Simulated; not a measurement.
Results of a calculation; reference values are marked as such.
Species: the berkelium ion Bk20+. Configuration: [Xe] 4f14 5d7 6s2 (not the ground configuration). Level of theory: Dirac Kohn-Sham, LDA (Slater exchange, Perdew-Wang correlation), spin-unpolarised, spherical densities, point nucleus; open shells fill j = l - 1/2 first (a radial shooting solver on a logarithmic mesh with Libxc functionals).

Normalised radial functions P(r) = r R(r) (large component), r in bohr:

| r | 5f5/2 |
|---|---|
| 0.002064 | 0.0000 |
| 0.002731 | 0.0000 |
| 0.003613 | 0.0000 |
| 0.004781 | 0.0000 |
| 0.006275 | 0.0001 |
| 0.008303 | 0.0002 |
| 0.01099 | 0.0005 |
| 0.01442 | 0.0011 |
| 0.01908 | 0.0030 |
| 0.02525 | 0.0075 |
| 0.03314 | 0.0178 |
| 0.04384 | 0.0415 |
| 0.05801 | 0.0912 |
| 0.07676 | 0.1844 |
| 0.1007 | 0.3307 |
| 0.1333 | 0.5276 |
| 0.1764 | 0.7013 |
| 0.2315 | 0.7152 |
| 0.3063 | 0.4301 |
| 0.4053 | -0.1681 |
| 0.532 | -0.8375 |
| 0.7039 | -1.2457 |
| 0.9314 | -1.1292 |
| 1.232 | -0.6485 |
| 1.617 | -0.2249 |
| 2.14 | -0.0380 |
| 2.832 | -0.0026 |

5f5/2 (empty): eigenvalue -392.38 eV, 1 radial node at r = 0.378 bohr, <r> = 0.815 bohr, 90 % of the charge inside 1.19 bohr.

Cost: the calculation behind this took 0.18 s of wall time on one thread (processor not recorded).
